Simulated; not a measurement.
Results of a calculation; reference values are marked as such.
Problem. All-electron atom: U19+ in [Xe] 4f14 5d5. Level of theory: scalar-relativistic Kohn-Sham, SCAN, spin-unpolarised, spherical densities, finite nucleus; meta-GGA in the generalised Kohn-Sham scheme; Fermi nuclear charge, rms radius 5.8571 fm (a radial shooting solver on a logarithmic mesh with Libxc functionals). Some entries of the table are withheld. Estimate them.

| orbital | occ. | eigenvalue (hartree) | <r> (bohr) | <r^2> (bohr^2) |
|---|---|---|---|---|
| 1s | 2 | -4279.396 | 0.01366 | 0.0002620 |
| 2s | 2 | -813.5042 | 0.05730 | (1) |
| 2p | 6 | -678.6413 | 0.05339 | (2) |
| 3s | 2 | -216.8204 | 0.1477 | 0.02500 |
| 3p | 6 | -179.2067 | (3) | 0.02681 |
| 3d | 10 | -146.4152 | 0.1383 | 0.02236 |
| 4s | 2 | -66.11944 | 0.3194 | 0.1150 |
| 4p | 6 | -53.74778 | 0.3434 | 0.1338 |
| 4d | 10 | -41.22161 | 0.3559 | 0.1456 |
| 4f | 14 | -28.01301 | 0.3505 | 0.1433 |
| 5s | 2 | -25.06311 | 0.6495 | 0.4698 |
| 5p | 6 | -21.01489 | (4) | 0.5704 |
| 5d | 5 | -16.56530 | 0.7939 | 0.7075 |

Solution. 
(1) 2s <r^2> (bohr^2): 0.003909
(2) 2p <r^2> (bohr^2): 0.003495
(3) 3p <r> (bohr): 0.1520
(4) 5p <r> (bohr): 0.7150

The calculation behind this needed 0.15 s of wall time on one thread (processor not recorded).
